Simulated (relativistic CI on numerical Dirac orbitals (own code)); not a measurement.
**One change at a time: Bk³⁶⁺**

Base calculation: Dirac-Coulomb-Breit CI, orbitals from a KLI potential per configuration, a model potential for QED, unscaled Slater integrals.

Configuration list (outside the closed core [Kr]): 4d10 4f14 5s, 4d10 4f14 5p, 4d10 4f14 5d, 4d10 4f13 5s2, 4d10 4f14 5f, 4d10 4f12 5s 5p2, 4d10 4f13 5s 5p, 4d10 4f14 5g, 4d10 4f13 5p2, 4d10 4f12 5s2 5p, 4d10 4f12 5s 5d2, 4d10 4f13 5p 5d, 4d10 4f13 5s 5d, 4d10 4f14 6s, 4d10 4f12 5s2 5d, 4d9 4f14 5s2. Levels of other configurations are missing.

Variants: (1) Breit term removed. Shifts of the energy above 4d10 4f14 5s 2S_1/2, in eV, for the lowest level and the first level of each name with at least 55 % of one term (blank where a level changes its place among those of its configuration and J or its character, or is not in the variant):

| Level | Base | Δ(1) |
| --- | --- | --- |
| 4d10 4f14 5s 2S_1/2 | 0.000 | 0.000 |
| 4d10 4f14 5p 2P°_1/2 | 79.368 | -0.857 |
| 4d10 4f14 5p 2P°_3/2 | 184.543 | +0.228 |
| 4d10 4f13 5s2 2F°_7/2 | 213.737 | -1.223 |
| 4d10 4f13 5s2 2F°_5/2 | 229.638 | -0.737 |
| 4d10 4f13 5s 5p 4G_5/2 | 299.849 | -1.571 |
| 4d10 4f14 5d 2D_5/2 | 326.313 | +0.884 |
| 4d10 4f13 5s 5p 4G_11/2 | 389.355 | -0.916 |
| 4d10 4f13 5s 5p 2D_3/2 | 390.951 |  |
| 4d10 4f13 5s 5p 4F_9/2 | 392.593 | -0.956 |
| 4d10 4f13 5s 5p 4D_1/2 | 403.855 | -0.534 |
| 4d10 4f13 5s 5p 4D_3/2 | 405.850 |  |
| 4d10 4f13 5s 5p 2F_5/2 | 420.635 | -0.495 |
| 4d10 4f13 5p2 4F°_9/2 | 474.081 | -1.797 |

At this charge energies of transitions that change n are usually good to better than 1 %, and those within a shell (Δn = 0) to a few per cent.

Ionisation energy from the two ground configurations alone: base 1393.28 eV; Breit term removed 1394.75 eV. The NIST ASD value (theoretical) is 1410 eV.

LS names give the leading component of a level, which can be under half, so a name can repeat, a term be missing and a line seem to break the LS rules.

Of two timed runs behind this, the shorter took 1.7 s of wall time and the longer 1.9 s, on one thread (processor not recorded).
